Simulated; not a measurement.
All-electron atom: the plutonium ion Pu4+ in [Rn] 5f2 6f2 (not the ground configuration).

Method: scalar-relativistic Kohn-Sham, PBE, spin-unpolarised, spherical densities, finite nucleus; Fermi nuclear charge, rms radius 5.8948 fm; computed with a radial shooting solver on a logarithmic mesh with Libxc functionals.

Energy parts (eV):
part                       energy
total                  -803931.59
kinetic                 952763.24
electron-nucleus      -2036210.23
Hartree                 292792.62
exchange-correlation    -13277.21

Orbitals (lengths in bohr, moments of r in powers of bohr; r(max) is where P^2 peaks):
orbital  occ.  eigenvalue (eV)       <r^4>      <r^2>    r(max)
1s          2        -122238.4   1.747e-07  0.0002464  0.007817
2s          2        -23099.32  0.00002367   0.003670   0.04673
2p          6        -19070.35  0.00002199   0.003317   0.04016
3s          2        -5921.702   0.0008333    0.02350    0.1324
3p          6        -4808.463    0.001009    0.02540    0.1357
3d         10        -3870.788   0.0007812    0.02119    0.1110
4s          2        -1575.270     0.01664     0.1079    0.2945
4p          6        -1211.626     0.02332     0.1266    0.3157
4d         10        -855.5261     0.02910     0.1377    0.3185
4f         14        -482.2946     0.03227     0.1351    0.2754
5s          2        -401.4222      0.2884     0.4546    0.6081
5p          6        -287.1430      0.4713     0.5764    0.6758
5d         10        -168.8186      0.9061     0.7809    0.7584
5f          2         -59.2801       3.980      1.519    0.9402
6s          2        -103.9466       5.537      1.995     1.258
6p          6         -72.9883       10.98      2.790     1.468
6d          0         -42.1129       33.69      4.799     1.860
6f          2         -19.8903       265.5      13.51     3.171
7s          0         -37.2002       98.52      8.502     2.630
7p          0         -28.6412       198.2      12.10     3.175
7f          0         -11.2709        2743      44.64     6.443

The highest occupied level is 6f at -19.890 eV. The configuration is held as typed, so some empty levels lie below it. Summed over all electrons, <r^2> = 67.66 bohr^2, which gives a Langevin (diamagnetic) susceptibility term of -53.6 x 10^-6 cm^3/mol. The electron density at the nucleus is 8.026e+06 e/bohr^3 (large components only).

Run on one thread of a shared host, so times are rough (Intel(R) Xeon(R) Platinum 8259CL CPU @ 2.50GHz): 0.31 s of CPU time, 0.31 s wall, 15 iterations on 2266 mesh points.
